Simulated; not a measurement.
Fl, configuration [Rn] 5f14 6d10 7s2 7p2 (a chosen configuration; the ground configuration is not known).

Method: scalar-relativistic Kohn-Sham, LDA (Slater exchange, Perdew-Wang correlation), spin-polarised, spherical densities, point nucleus; open shells are filled with parallel spins first (spin-orbit coupling, left out, can overturn this in heavy ions); computed with a radial shooting solver on a logarithmic mesh with Libxc functionals.

Energy parts (eV):
total: -1344555.88
kinetic: 1854466.22
electron-nucleus: -3654258.84
Hartree: 473896.44
exchange-correlation: -18659.70

Orbitals (lengths in bohr, moments of r in powers of bohr; r(max) is where P^2 peaks; r(90%) holds 90 % of the orbital's charge):
orbital  occ.  eigenvalue (eV)    r(max)      <r^2>       <r>  r(90%)
1s up       1        -203760.2  0.004916  0.0001293  0.009361  0.0180
1s down     1        -203760.2  0.004916  0.0001293  0.009361  0.0180
2s up       1        -41893.97   0.03275   0.001879   0.03945  0.0627
2s down     1        -41893.96   0.03275   0.001879   0.03945  0.0627
2p up       3        -30715.64   0.03109   0.002036   0.04061  0.0669
2p down     3        -30715.63   0.03109   0.002036   0.04061  0.0669
3s up       1        -11268.85   0.09551    0.01234    0.1035   0.153
3s down     1        -11268.85   0.09551    0.01234    0.1035   0.153
3p up       3        -8303.343    0.1055    0.01527    0.1145   0.172
3p down     3        -8303.336    0.1055    0.01527    0.1145   0.172
3d up       5        -6637.432   0.08759    0.01311    0.1060   0.164
3d down     5        -6637.426   0.08759    0.01311    0.1060   0.164
4s up       1        -3248.886    0.2122    0.05518    0.2210   0.316
4s down     1        -3248.878    0.2122    0.05518    0.2210   0.316
4p up       3        -2293.624    0.2408    0.07170    0.2513   0.362
4p down     3        -2293.615    0.2408    0.07170    0.2513   0.362
4d up       5        -1660.810    0.2438    0.07742    0.2597   0.382
4d down     5        -1660.801    0.2438    0.07742    0.2597   0.382
4f up       7        -1081.776    0.2048    0.06962    0.2459   0.373
4f down     7        -1081.768    0.2048    0.06962    0.2459   0.373
5s up       1        -861.0057    0.4218     0.2111    0.4344   0.611
5s down     1        -860.9915    0.4218     0.2111    0.4344   0.611
5p up       3        -541.6256    0.4889     0.2899    0.5084   0.719
5p down     3        -541.6107    0.4889     0.2899    0.5083   0.719
5d up       5        -309.4054    0.5372     0.3705    0.5722   0.823
5d down     5        -309.3866    0.5372     0.3705    0.5722   0.823
5f up       7         -98.2270    0.5887     0.5247    0.6730    1.01
5f down     7         -98.2022    0.5887     0.5246    0.6729    1.01
6s up       1        -165.2738    0.8294     0.8557    0.8768    1.23
6s down     1        -165.2374    0.8294     0.8557    0.8768    1.23
6p up       3         -77.5808     1.015      1.366     1.105    1.57
6p down     3         -77.5392     1.015      1.365     1.105    1.57
6d up       5         -17.2479     1.296      2.779     1.553    2.32
6d down     5         -17.0375     1.294      2.728     1.541    2.29
7s up       1         -16.2219     1.876      5.255     2.160    3.13
7s down     1         -15.6353     1.863      5.137     2.136    3.09
7p up       2          -3.7672     2.848      14.46     3.540    5.36
7p down     0          -2.8301     2.817      15.45     3.630    5.61

The highest occupied level is 7p up at -3.767 eV. Spin moment in Bohr magnetons: 2. Summed over all electrons, <r^2> = 92.52 bohr^2, which gives a Langevin (diamagnetic) susceptibility term of -73.3 x 10^-6 cm^3/mol.

Cost: the calculation behind this took 0.43 s on one thread (processor not recorded).
